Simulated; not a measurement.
Polarisabilities and homonuclear dispersion coefficients (atomic units). Code: a radial shooting solver on a logarithmic mesh with Libxc functionals. Model: scalar-relativistic Kohn-Sham, PBE, spin-unpolarised, spherical densities, finite nucleus; Fermi nuclear charge, rms radius of each element as measured or else 0.836 A^(1/3) + 0.57 fm. Response by self-consistent Sternheimer equations with the Hartree and adiabatic LDA kernel, the relativistic mass of each level held fixed and spin-orbit coupling left out. For heavy and open-shell atoms this level of theory can miss by tens of per cent. "Uncoupled" leaves out the induced potential. Quadrupole and octupole values are given only where no p, d or f shell is open.

| species | configuration | alpha1 (bohr^3) | alpha1, uncoupled | alpha2 (bohr^5) | alpha3 (bohr^7) | C6 | C8 | recommended alpha1 |
|---|---|---|---|---|---|---|---|---|
| Cd | [Kr] 4d10 5s2 | 47.44 | 88.77 | 455.4 | 8121 | 424.7 | 22110 | 46 +/- 2 |
| Dy+ | [Xe] 4f10 6s1 | 66.59 | 107.8 | - | - | 549.2 | - | - |
| Ac | [Rn] 6d1 7s2 | 193.7 | 398.7 | - | - | 3568 | - | 203 +/- 12 |
| Te | [Kr] 4d10 5s2 5p4 | 42.15 | 66.44 | - | - | 466.2 | - | 38 +/- 4 |
| Hs+ | [Rn] 5f14 6d5 7s2 | 28.60 | 56.92 | - | - | 309.5 | - | - |
| Be2+ | [He] | 0.05526 | 0.05818 | 0.01750 | 0.01382 | 0.01204 | 0.02118 | - |

Recommended values: Schwerdtfeger and Nagle, table of static dipole polarisabilities (2023 update), measured or computed.

Beside tabulated values, note that spin-unpolarised runs miss the spin-polarisation part of the exchange energy of open shells.

Run times: 6 timed runs behind this took 0.16 to 3.6 s of wall time each (median 2.2 s), on one thread (processor not recorded).
